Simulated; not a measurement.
One start relaxed at several levels (unnamed code in def2-TZVP; the program runs unrestricted): trisilane, multiplicity 3.

```xyz
11

Si     1.8746     0.7124    -0.0298
Si     0.1902    -0.8876    -0.0934
Si    -1.9898    -0.0854     0.0999
H      3.1609     0.2224    -0.1699
H      1.6497     1.7035    -1.1286
H      1.7663     1.4506     1.2269
H      0.4523    -1.8812     0.9315
H      0.2735    -1.6986    -1.3604
H     -2.2700     0.8735    -0.9583
H     -2.1074     0.6372     1.4127
H     -3.0003    -1.0468     0.0693
```
Charge 0, spin multiplicity 3.

Bonds are judged by distance (1.2 times the sum of covalent radii, 1.32 for bridging hydrogen, 1.5 where pieces are held stiffly; atoms across a flat four-ring of two O, N, S or halogen bridges, and doubly bridged s-block atoms, are not joined).

The multiplicity alone is fixed; the levels may sit in different spatial states.

```csv
level,first stationary point,lowering from it (kcal/mol),final structure,point group,Si–Si bonds (Å),Si–H bonds (Å),lowest mode (cm⁻¹),"rough cost (core-s, shared machine)"
PBE,very flat minimum (lowest mode 8 cm⁻¹; its symmetry is not resolved),0.0,"separated H5Si2 + H3Si (closest contact H···H 3.6 Å), [SiH2][SiH3].[SiH3]",Cs,2.335,1.496 to 1.500,8,300
r2SCAN,very flat minimum (lowest mode 10i cm⁻¹; its symmetry is not resolved),0.0,"separated H5Si2 + H3Si (closest contact Si···H 3.7 Å), [SiH2][SiH3].[SiH3]",Cs,2.324,1.484 to 1.489,10i,700
B3LYP (VWN5),"no bound minimum reached, the pieces drift apart",0.0,"separated H5Si2 + H3Si (closest contact Si···H 7.6 Å), [SiH2][SiH3].[SiH3]",Cs,2.338,1.483 to 1.487,-,700
PBE0,very flat minimum (lowest mode 2i cm⁻¹; its symmetry is not resolved),0.0,___,Cs,___,___,2i,600
```

Question: Estimate the withheld PBE0 entries.

Answer: 
- PBE0, final structure: separated H5Si2 + H3Si (closest contact Si···H 3.8 Å), [SiH2][SiH3].[SiH3]
- PBE0, Si–Si bonds (Å): 2.326
- PBE0, Si–H bonds (Å): 1.486 to 1.490

Which piece holds the spin is not read from the run. Distances between the pieces and their soft modes are only loosely converged.
PBE: At this level the state lies 72.7 kcal/mol above the end found at multiplicity 1.
PBE, r2SCAN, PBE0: At the end point <S²> = 2.01.
r2SCAN: At this level the state lies 70.8 kcal/mol above the end found at multiplicity 1.
B3LYP (VWN5): At this level the state lies 71.0 kcal/mol above the end found at multiplicity 1.
B3LYP (VWN5): At the end point <S²> = 2.00.
PBE0: At this level the state lies 73.5 kcal/mol above the end found at multiplicity 1.
